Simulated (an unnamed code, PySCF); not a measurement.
C$_{2}$H$_{8}$ClGeNO$_{2}$, singlet, geometry from GFN2-xTB, with bond 12-3 at 1.4 times its length. Base run: CASSCF(6,5)/STO-3G (PySCF).

Input for PySCF:
```python
from pyscf import gto, scf, mcscf
import numpy

mol = gto.M(
    atom='''
C    -1.509326    1.760065    0.967827
N    -1.155506    0.355707    0.911399
C    -2.319840   -0.481019    0.688345
Ge    0.412459   -0.149234    0.073457
O     1.747587    0.791913    0.689550
O     0.765101   -1.783189    0.513988
Cl    0.423372   -0.087930   -2.047181
H    -2.219428    1.907531    1.784362
H    -0.618251    2.350034    1.174119
H    -1.969914    2.119336    0.039245
H    -2.855183   -0.217303   -0.231259
H    -3.275366   -0.321451    1.871244
H    -2.005466   -1.521298    0.626456
H     1.933566    1.633615    0.279898
H     1.303052   -1.868600    1.300228
''',
    basis='sto-3g',
    charge=0,
    spin=0,
    verbose=3,
)

mf = scf.RHF(mol)
mf.kernel()
mc = mcscf.CASSCF(mf, 5, 6)
mc.fix_spin_(ss=0.0)
mc.kernel()
occ = numpy.linalg.eigvalsh(mc.fcisolver.make_rdm1(mc.ci, mc.ncas, mc.nelecas))[::-1]
ss = mc.fcisolver.spin_square(mc.ci, mc.ncas, mc.nelecas)[0]
print('natural occupations', occ.round(4), ' <S^2>', round(ss, 4))
```

Programs used: unnamed code, PySCF; a row that names a program was run with it.

The base run was repeated with changes; each row names its change, and settings that it needs were set with it.

| change | ΔE vs base (kcal/mol) | natural occupations | <S^2> of the state |
|---|---|---|---|
| base | 0.000 | 2.00 1.98 1.91 0.09 0.02 | 0.00 |
| orbitals = fixed (CASCI); correction = SC-NEVPT2 | ? | ? | 0.00 |
| state_average = 2 states | 5.63 | - | - |
| active space = 4 electrons, 4 orbitals | -0.507 | 1.98 1.91 0.09 0.02 | 0.00 |
| code = unnamed; correction = SC-NEVPT2, all electrons | -148.4 | - | - |
| active space = 10 electrons, 8 orbitals | ? | ? | 0.00 |
| fix_spin_ = off | 0.000 | 2.00 1.98 1.91 0.09 0.02 | 0.00 |
| active space = 8 electrons, 8 orbitals | ? | ? | 0.00 |
| conv_tol = 1e-5 | 0.001 | 2.00 1.98 1.91 0.09 0.02 | 0.00 |
| start = MP2 natural orbitals | 0.000 | 2.00 1.98 1.91 0.09 0.02 | 0.00 |
| solver = newton | -0.89 | 2.00 1.98 1.91 0.09 0.02 | 0.00 |

Question: Complete the blanks.

Answer: 
- orbitals = fixed (CASCI); correction = SC-NEVPT2, ΔE vs base (kcal/mol): -139.7
- orbitals = fixed (CASCI); correction = SC-NEVPT2, natural occupations: 2.00 2.00 1.99 0.00 0.00
- active space = 10 electrons, 8 orbitals, ΔE vs base (kcal/mol): -18.89
- active space = 10 electrons, 8 orbitals, natural occupations: 2.00 2.00 1.98 1.98 1.91 0.09 0.03 0.02
- active space = 8 electrons, 8 orbitals, ΔE vs base (kcal/mol): -25.76
- active space = 8 electrons, 8 orbitals, natural occupations: 1.98 1.98 1.97 1.91 0.09 0.03 0.02 0.02

Active orbitals are taken around the Fermi level unless the row says otherwise; CASSCF can end in different local minima, and two programs can end on different orbitals. State-averaged rows give the lowest state.

The unnamed code warned in this series: other orbitals give a lower active-space energy.
